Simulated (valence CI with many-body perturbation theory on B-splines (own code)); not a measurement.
Results of a calculation; reference values are marked as such.
# Rg60+: magnetic and hyperfine properties of the levels

Method: relativistic CI+MBPT: five valence electrons over a frozen Dirac-Fock core [Kr] 4d10, a basis of 7 s, 7 p, 7 d, 7 f, 4 g, 2 h functions for each j, with the one-electron correlation potential Σ1, the two-electron term Σ2, the three-electron term Σ3, Breit, model QED; selected CI, second order for the rest, scaled by the run's own slope (own B-spline code, finite nucleus).

The last digits are not significant, and no measured levels were compared; by estimate large intervals hold to a few tenths of a per cent, small ones and those within an open d or f shell to about a per cent. Among the levels kept, up to 450 cm⁻¹ of a level comes from second order outside the variational space, and about a tenth of that is noise between levels of different J, which matters for small intervals. Only levels of the ground parity were solved; by the run's estimate the other parity begins above the list, which can be wrong where configurations are misplaced. The start configuration was taken from a lighter ion of the sequence.

A/g_I is the dipole constant over the nuclear g factor μ/I (μ in nuclear magnetons, uniformly magnetised nucleus), B/Q the quadrupole constant per barn. Both hold the static response of the core; the bare values leave it out. Large factors of s and p1/2 electrons are usually good to 5 to 10 %; those of open d and f shells near neutrality can be off by tens of per cent, and small factors of p3/2, d and f electrons come from cancelling terms and can be off by a factor of two or in sign, in half-filled shells by more. B is blank for J = 1/2, where it vanishes, and for nearly pure S terms. Energies count from the lowest level.

Levels are named by their leading jj configuration (3d3/2^4 stands for four electrons in 3d with j = 3/2), which in mixed levels can hold well under half, so a name can repeat and another be missing. Letters in brackets count levels of one name in rising energy.

```tsv
Level	E (cm⁻¹)	g	A/g_I (MHz)	A/g_I bare	B/Q (MHz/b)	B/Q bare
(4f5/2^5) J=5/2	0	0.784	28600	27900	-30700	-27700
(4f5/2^4 4f7/2) J=7/2 [a]	289220	0.988	19300	19800	-25400	-23000
(4f5/2^4 4f7/2) J=5/2 [a]	303190	0.909	23400	23500	-18400	-16200
(4f5/2^4 4f7/2) J=3/2 [a]	311920	0.828	28100	28000	-9420	-8140
(4f5/2^4 4f7/2) J=1/2	333240	0.018	64100	59200		
(4f5/2^4 4f7/2) J=15/2	336660	0.984	20500	21200	7710	5990
(4f5/2^4 4f7/2) J=9/2 [a]	350570	0.998	19600	20200	-8910	-8260
(4f5/2^4 4f7/2) J=11/2 [a]	363510	0.990	20200	20900	496	97.3
(4f5/2^4 4f7/2) J=13/2	370160	0.980	20600	21300	-698	-1160
(4f5/2^4 4f7/2) J=7/2 [b]	392520	1.033	18200	19100	2550	2200
(4f5/2^4 4f7/2) J=9/2 [b]	418590	1.037	18400	19400	21000	18600
(4f5/2^4 4f7/2) J=5/2 [b]	436340	1.191	11600	13500	6480	5550
(4f5/2^4 4f7/2) J=11/2 [b]	451310	1.060	17800	19000	41700	36800
(4f5/2^4 4f7/2) J=3/2 [b]	458600	1.435	-173	3070	18200	16000
(4f5/2^4 4f7/2) J=7/2 [c]	569900	1.200	11500	13600	46900	41400
(4f5/2^3 4f7/2^2) J=9/2 [a]	610410	1.052	16000	16800	-20600	-18600
(4f5/2^3 4f7/2^2) J=5/2 [a]	624510	0.921	23200	23500	-20000	-17800
(4f5/2^3 4f7/2^2) J=15/2 [a]	632440	1.044	17900	18900	-3550	-3820
(4f5/2^3 4f7/2^2) J=7/2 [a]	633490	1.080	14600	15500	-1070	-942
(4f5/2^3 4f7/2^2) J=3/2 [a]	638650	0.782	28800	28100	593	368
(4f5/2^3 4f7/2^2) J=11/2 [a]	640170	1.046	17100	17900	-13300	-12000
(4f5/2^3 4f7/2^2) J=1/2	641060	0.161	62000	58800		
(4f5/2^3 4f7/2^2) J=13/2 [a]	647850	1.041	17700	18700	-9030	-8390
(4f5/2^3 4f7/2^2) J=17/2 [a]	649580	1.015	18800	19500	18600	16000
(4f5/2^3 4f7/2^2) J=5/2 [b]	662640	1.174	10500	11900	1070	1070
(4f5/2^3 4f7/2^2) J=7/2 [b]	673930	0.970	21500	22200	-1810	-1650
(4f5/2^3 4f7/2^2) J=9/2 [b]	676880	1.076	15900	17000	16500	14500
(4f5/2^3 4f7/2^2) J=15/2 [b]	683830	1.002	19300	20000	3850	3360
(4f5/2^3 4f7/2^2) J=21/2	684030	1.021	18900	19800	39000	34100
(4f5/2^3 4f7/2^2) J=19/2	685410	1.020	18800	19600	29500	25800
(4f5/2^3 4f7/2^2) J=3/2 [b]	687060	1.606	-11000	-7480	12000	10500
(4f5/2^3 4f7/2^2) J=9/2 [c]	690320	1.033	18100	19000	47.7	-31.0
(4f5/2^3 4f7/2^2) J=17/2 [b]	692490	0.993	20100	20800	-271	-219
(4f5/2^3 4f7/2^2) J=11/2 [b]	694600	0.995	20100	20800	-543	-586
(4f5/2^3 4f7/2^2) J=13/2 [b]	694840	0.997	20300	21100	1460	1200
(4f5/2^3 4f7/2^2) J=13/2 [c]	703160	1.007	19000	19700	127	145
(4f5/2^3 4f7/2^2) J=9/2 [d]	713310	1.035	18500	19500	2570	2130
(4f5/2^3 4f7/2^2) J=11/2 [c]	714160	1.128	13700	15200	32400	28500
(4f5/2^3 4f7/2^2) J=5/2 [c]	721310	0.851	26700	26600	14800	13000
(4f5/2^3 4f7/2^2) J=15/2 [c]	729980	1.057	17100	18100	10900	9050
```

Timing: the run behind this took 6.4 min (wall time) on one thread of Intel Xeon at 2.3 GHz. The host was shared, so the time is rough.
